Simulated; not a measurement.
CH₅FSiZn (`C[SiH](F)[ZnH]`), relaxed with RKS PBE0-D4/def2-TZVP from a PBE-D4/def2-SVP geometry. The force threshold is 0.005 eV/Å; the program also tests the step.

Total charge 0; spin multiplicity 1.

Start:

```xyz
9

C     0.160   -1.205   -0.664
Si    0.577    0.401    0.237
F     1.467    1.340   -0.803
Zn   -1.337    1.637    0.959
H    -0.368   -1.901    0.022
H    -0.491   -1.032   -1.544
H     1.087   -1.707   -1.011
H     1.507    0.036    1.375
H    -2.603    2.431    1.429
```

```tsv
step	energy (eV)	largest force (eV/Å)	largest move (Å)
1	-60122.3557	0.971	0.000
2	-60122.3900	0.615	0.038
3	-60122.3998	0.124	0.024
4	-60122.4005	0.027	0.017
5	-60122.4006	0.004	0.004
```

End:

```xyz
9

C     0.171   -1.208   -0.667
Si    0.566    0.382    0.232
F     1.429    1.310   -0.778
Zn   -1.342    1.641    0.962
H    -0.347   -1.898    0.006
H    -0.473   -1.034   -1.532
H     1.088   -1.695   -1.011
H     1.492    0.047    1.357
H    -2.584    2.455    1.433
```

Hardware: 4 threads of an Arm Neoverse V2 on a shared host. Wall time 14 s, peak host memory 0.47 GiB.
